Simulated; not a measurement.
Consider the ligand exchange at the Si–O bond: `N=C(F)O[SiH3]` + `[OH][SnH2][Cl]` → `[SiH3][O][SnH2][Cl]` + `N=C(O)F`.

Program: an electronic-structure code. Geometries: PBE0-D4/def2-TZVP. ΔE: electronic, gas phase. CCSD(T)/CBS adds triple-zeta CCSD(T) − MP2 to the extrapolated MP2 energy (def2 sets, frozen cores). Functionals use def2-TZVPP. HSE06 is defined as in plane-wave codes. def2 core potentials past Kr. For Sn outer-core shells are correlated without core-valence functions, which leaves a few kJ/mol of doubt a bond. One conformer a species, not always the lowest.

| species | HSE06-D4 energy (Eh) |
| --- | --- |
| `N=C(F)O[SiH3]` | -559.54850 |
| `[OH][SnH2][Cl]` | -751.38823 |
| `[SiH3][O][SnH2][Cl]` | -1041.99786 |
| `N=C(O)F` | -268.95369 |

Task: Work out ΔE.

Result: ΔE = (-1041.99786) + (-268.95369) − (-559.54850) − (-751.38823) = -0.01482 Eh = -38.9 kJ/mol. CCSD(T)/CBS gives -38.9 kJ/mol.

Largest T1 diagnostic among the species: 0.013.

Leaving LDA and LC-ωPBE aside and taking each functional with its dispersion term where it has one, the values, not all of them listed here, spread over 10.5 kJ/mol, from BHLYP-D4 to revPBE-D4. From BLYP to BHLYP (50 % exact exchange), in def2-TZVPP and without D4, ΔE moves by −7.3 kJ/mol. In def2-TZVPP, CCSD(T) changes the Hartree–Fock value by +6.8 kJ/mol (the triples alone add +1.3 kJ/mol) and MP2 changes it by +6.2 kJ/mol.

Wall-clock times of runs on species here (6 to 9 atoms): LC-wPBE/def2-TZVPP single point (3 runs), 1.2 to 6 s each; PBE0-D4/def2-TZVP vibrational analysis (4 runs), 36 s to 3.4 min each. They ran on 2 to 4 threads of various Arm Neoverse and Intel Xeon processors (where recorded). Some hosts were shared, so the times are rough. The program was a development build.
